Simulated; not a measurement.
Correlation energies from several functionals, in hartree. Species: Cd2+ [Kr] 4d10; Ra+ [Rn] 7s1. Calculated with a radial shooting solver on a logarithmic mesh with Libxc functionals: non-relativistic Kohn-Sham, exchange-only PBE, spin-polarised, spherical densities, point nucleus. Every spin shell is full or empty, so the densities are truly spherical. Functionals are evaluated on that one density, not self-consistently.

| functional | Cd2+ | Ra+ |
|---|---|---|
| PW92 | -4.4705 | -9.1456 |
| VWN5 | -4.4903 | -9.1818 |
| PZ | -4.4683 | -9.1564 |
| Wigner | -2.4773 | -4.6784 |
| Chachiyo | -4.4116 | -9.0492 |
| LYP | -2.3664 | -4.7311 |
| PW91 | -2.6896 | -5.7948 |
| B95 | -3.0305 | -6.7345 |
| Tao-Mo | -2.4038 | -5.2848 |

Of two timed runs behind this, the shorter took 0.29 s of wall time and the longer 0.46 s, on one thread (processor not recorded).
